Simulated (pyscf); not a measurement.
`[O]=[Hf]([OH])[Cl]`, singlet

Gas-phase minimum from PySCF at ωB97X-D3(BJ)/def2-SVP, one conformer. 

```
Hf
O 1 1.7550
O 1 1.9491 2 111.31
H 3 0.9609 1 142.45 2 4.42
Cl 1 2.3931 2 114.08 3 138.90
```
Charge 0, spin multiplicity 1.

Properties at ωB97X-D3(BJ)/def2-SVP:

* **Harmonic wavenumbers, unscaled**: 75, 133, 205, 373, 433, 537, 693, 957, 3970 cm⁻¹
* **Zero-point energy**: 10.5 kcal/mol
* **Rotational symmetry number**: 1
* **Entropy of this conformer at 298 K and 1 atm, rigid rotor and harmonic oscillator, modes under 100 cm⁻¹ raised to 100**: 338.3 J/(mol K)
* **Dipole moment**: 4.56 D

Single-point totals, which compare only within one level (frozen core for MP2 and CC):

```json
[
 {"level": "ωB97X-D3(BJ)/def2-TZVP", "total energy (hartree)": "-659.57768"},
 {"level": "PBE/def2-TZVP", "total energy (hartree)": "-659.20699"},
 {"level": "r²SCAN/def2-TZVP", "total energy (hartree)": "-659.44753"},
 {"level": "B3LYP-D3(BJ)/def2-TZVP", "total energy (hartree)": "-659.56138"},
 {"level": "PBE0-D3(BJ)/def2-TZVP", "total energy (hartree)": "-659.19947"},
 {"level": "M06-2X/def2-TZVP", "total energy (hartree)": "-659.35271"},
 {"level": "ωB97M-D3(BJ)/def2-TZVP", "total energy (hartree)": "-659.56790"},
 {"level": "HF/def2-TZVPP", "total energy (hartree)": "-657.53797"},
 {"level": "MP2/def2-TZVPP", "total energy (hartree)": "-658.53211"},
 {"level": "CCSD/def2-TZVPP", "total energy (hartree)": "-658.52593"},
 {"level": "CCSD(T)/def2-TZVPP", "total energy (hartree)": "-658.57175"}
]
```

Soft torsions are taken as harmonic, which can shift the entropy by several J/(mol K). The CCSD(T) − MP2 part came from the unnamed code, without density fitting, on the same reference. The frozen core leaves the outer d or s,p core shells of the metals and heavy elements correlated in the MP2 and CC values, and def2-TZVPP describes them poorly, so these totals are far from the basis limit. Elements past Kr carry the def2 core potentials, without spin-orbit coupling.
